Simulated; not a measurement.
Consider the substitution at a C–O bond: `C[O][Ti]([O]C)([O]C)[O]C` + `C/N=C/[SeH]` → `C/N=C\[Se]C` + `C[O][Ti]([OH])([O]C)[O]C`.

Gas-phase electronic energies from the program, PBE0-D4/def2-TZVP geometries. CCSD(T)/CBS adds triple-zeta CCSD(T) − MP2 to the extrapolated MP2 energy (def2 sets, frozen cores). Double bonds are as drawn, so ΔE can hold a change between cis and trans. DFT in def2-TZVPP. B3LYP here is the variant with VWN-RPA as its local correlation; programs differ in this. For Se, Ti outer-core shells are correlated without core-valence functions, which leaves a few kJ/mol of doubt a bond. Scalar relativity is left out up to krypton. One conformer a species, not always the lowest.

CCSD(T)/CBS gives -57.1 kJ/mol.

Problem. Another level gave -49.0 kJ/mol. Which?
A. B3LYP/def2-TZVPP
B. ωB97X-V/def2-TZVPP
C. MP2/def2-TZVPP
D. r2SCAN-D4/def2-TZVPP

Solution. B. ωB97X-V -49.0, MP2/def2-TZVPP -62.4, r2SCAN-D4 -55.6, B3LYP -44.4 kJ/mol.

Largest T1 diagnostic among the species: 0.022, so the coupled-cluster value is less sure than usual.

The D4 term adds −3.3 kJ/mol with B3LYP and −1.2 kJ/mol with PBE0; it sums over pairs of atoms, weighted by their polarisabilities, and B3LYP, whose exchange is more repulsive, gets the larger term. In def2-TZVPP, CCSD(T) changes the Hartree–Fock value by −20.3 kJ/mol (the triples alone add −2.7 kJ/mol) and MP2 changes it by −29.2 kJ/mol.

CCSD(T)/CBS has its own doubt, a few kJ/mol and more with outer-core shells, so smaller differences from it don't rank the levels.

Wall-clock times of runs on species here (9 to 21 atoms): PBE0-D4/def2-TZVPP single point (4 runs), 1.4 to 14 s each on 4 to 5 threads, plus one NVIDIA H100 GPU for 2 of the runs; CCSD(T)/def2-TZVPP single point (4 runs), 45 s to 1.7 min each on 4 to 5 threads, plus one NVIDIA H100 GPU for 2 of the runs. They ran on various AMD EPYC and Arm Neoverse processors. The hosts and some GPUs were shared with other jobs. The program was a development build.
